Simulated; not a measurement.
All-electron atom: U I in [Rn] 5f3 6d1 7s2.

Method: scalar-relativistic Kohn-Sham, r2SCAN, spin-polarised, spherical densities, finite nucleus; open shells are filled with parallel spins first (spin-orbit coupling, left out, can overturn this in heavy ions); meta-GGA in the generalised Kohn-Sham scheme; Fermi nuclear charge, rms radius 5.8571 fm; computed with a radial shooting solver on a logarithmic mesh with Libxc functionals.

Energy parts (eV):
part                       energy
total                  -760959.75
kinetic                 893729.35
electron-nucleus      -1925119.36
Hartree                 283277.26
exchange-correlation    -12847.00

Orbitals (lengths in bohr, moments of r in powers of bohr; r(90%) holds 90 % of the orbital's charge):
orbital,occ.,eigenvalue (eV),<r^2>,<r>,<1/r>,r(90%)
1s up,1,-116050.7,0.0002620,0.01366,122.6,0.0253
1s down,1,-116050.7,0.0002620,0.01366,122.6,0.0253
2s up,1,-21736.31,0.003912,0.05732,28.91,0.0896
2s down,1,-21736.30,0.003912,0.05732,28.91,0.0896
2p up,3,-18067.86,0.003497,0.05340,24.15,0.0874
2p down,3,-18067.85,0.003497,0.05340,24.15,0.0874
3s up,1,-5503.255,0.02502,0.1478,10.67,0.217
3s down,1,-5502.890,0.02502,0.1478,10.67,0.217
3p up,3,-4481.014,0.02684,0.1520,9.328,0.228
3p down,3,-4480.635,0.02684,0.1520,9.328,0.228
3d up,5,-3589.163,0.02238,0.1384,8.645,0.214
3d down,5,-3588.870,0.02238,0.1384,8.645,0.214
4s up,1,-1411.026,0.1156,0.3201,4.649,0.457
4s down,1,-1410.835,0.1156,0.3202,4.648,0.458
4p up,3,-1075.809,0.1347,0.3445,4.098,0.497
4p down,3,-1075.678,0.1348,0.3446,4.097,0.497
4d up,5,-735.8144,0.1473,0.3578,3.699,0.529
4d down,5,-735.6553,0.1473,0.3578,3.698,0.529
4f up,7,-376.0980,0.1474,0.3548,3.351,0.550
4f down,7,-375.7767,0.1473,0.3547,3.351,0.549
5s up,1,-314.8848,0.5010,0.6698,2.082,0.945
5s down,1,-313.7557,0.4992,0.6685,2.088,0.943
5p up,3,-211.8279,0.6359,0.7530,1.800,1.07
5p down,3,-210.2243,0.6329,0.7512,1.806,1.07
5d up,5,-101.7510,0.8892,0.8848,1.494,1.29
5d down,5,-99.6549,0.8850,0.8824,1.500,1.29
5f up,3,-4.0016,2.780,1.483,0.9143,2.43
5f down,0,-1.6315,3.062,1.532,0.9016,2.54
6s up,1,-49.7811,2.438,1.477,0.8925,2.10
6s down,1,-47.6811,2.466,1.485,0.8863,2.11
6p up,3,-24.7518,3.720,1.817,0.7112,2.62
6p down,3,-22.9357,3.773,1.829,0.7058,2.64
6d up,1,-2.7440,11.90,3.159,0.4117,4.98
6d down,0,-1.4528,14.95,3.506,0.3776,5.71
7s up,1,-4.5875,17.98,3.994,0.3138,5.82
7s down,1,-3.8703,21.02,4.312,0.2886,6.33

The highest occupied level is 6d up at -2.744 eV. The density falls to 0.001 e/bohr^3 at r = 5.40 bohr. The electron density at the nucleus is 6.763e+06 e/bohr^3 (large components only). The spin density at the nucleus is 18.53 e/bohr^3 (1s 0.23, 2s -0.78, 3s -8.71, 4s 11.80, 5s -40.95, 6s 24.83, 7s 32.11). For comparison, the ionisation energy in NIST's Atomic Spectra Database is 6.194 eV (measured). In exact Kohn-Sham theory the highest level is minus the ionisation energy, but local and semilocal functionals leave it too shallow, through self-interaction and a potential that decays too fast; potentials with the right tail come closer.

The calculation behind this needed 0.41 s on one thread (processor not recorded).
